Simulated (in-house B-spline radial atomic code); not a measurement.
Ionisation energies with and without relativity, with size and susceptibility from the Dirac run. Dirac energy differences include first-order Breit, QED and recoil terms. NIST's values go from ground level to ground level; the uncertainty of those that are theory runs from under 0.1 % in few-electron ions to several per cent in heavy many-electron ones. Computed with an all-electron radial atomic-structure program (B-spline basis): non-relativistic Hartree-Fock and Dirac-Hartree-Fock, averages of the configuration (point nuclei without relativity, finite nuclei with it).

For ions that NIST doesn't list, the configuration is carried over from the isoelectronic series.

```
 ion           configuration  configuration after  ionisation non-relativistic (eV)  ionisation Dirac Breit and QED (eV)  tabulated value (eV)    tabulated kind  radius at density 0.001 (bohr)  diamagnetic susceptibility (10⁻⁶ cm³/mol)
 N2+            [He] 2s2 2p1             [He] 2s2                             47.17                                47.16               47.4453    semi-empirical                           2.674                                    -3.9315
Ne2+            [He] 2s2 2p4         [He] 2s2 2p3                             65.59                                65.57               63.4233          measured                           2.344                                    -3.9337
Ag2+                [Kr] 4d9             [Kr] 4d8                             34.85                                34.30                  34.8    semi-empirical                           3.248                                    -23.452
Tb2+                [Xe] 4f9             [Xe] 4f8                             24.75                                20.59                 21.82    semi-empirical                           3.391                                     -30.38
 W2+           [Xe] 4f14 5d4        [Xe] 4f14 5d3                                 ?                                    ?                     ?    semi-empirical                               ?                                          ?
Au2+           [Xe] 4f14 5d9        [Xe] 4f14 5d8                                 ?                                    ?                     ?  tabulated theory                               ?                                          ?
Bi2+  [Xe] 4f14 5d10 6s2 6p1   [Xe] 4f14 5d10 6s2                             22.59                                23.09              25.57075          measured                           3.966                                    -39.587
Bk2+                [Rn] 5f9             [Rn] 5f8                             28.55                                20.97                  21.6    semi-empirical                           3.595                                    -43.029
Fm2+               [Rn] 5f12            [Rn] 5f11                                 ?                                    ?                     ?    semi-empirical                               ?                                          ?
Mc2+  [Rn] 5f14 6d10 7s2 7p1   [Rn] 5f14 6d10 7s2                             20.81                                22.38                     -                 -                           4.016                                    -52.682
```

Q: Fill in the row of W2+.

A: ionisation non-relativistic (eV): 24.90; ionisation Dirac Breit and QED (eV): 23.97; tabulated value (eV): 26; radius at density 0.001 (bohr): 3.721; diamagnetic susceptibility (10⁻⁶ cm³/mol): -33.04.

Q: Fill in the row of Au2+.

A: ionisation non-relativistic (eV): 33.31; ionisation Dirac Breit and QED (eV): 32.09; tabulated value (eV): 30; radius at density 0.001 (bohr): 3.464; diamagnetic susceptibility (10⁻⁶ cm³/mol): -33.095.

Q: Fill in the row of Fm2+.

A: ionisation non-relativistic (eV): 32.21; ionisation Dirac Breit and QED (eV): 23.38; tabulated value (eV): 23.2; radius at density 0.001 (bohr): 3.479; diamagnetic susceptibility (10⁻⁶ cm³/mol): -41.255.

Timing: 40 timed runs behind this took 0.02 to 2.4 s of wall time each (median 0.28 s), on one thread (processor not recorded).
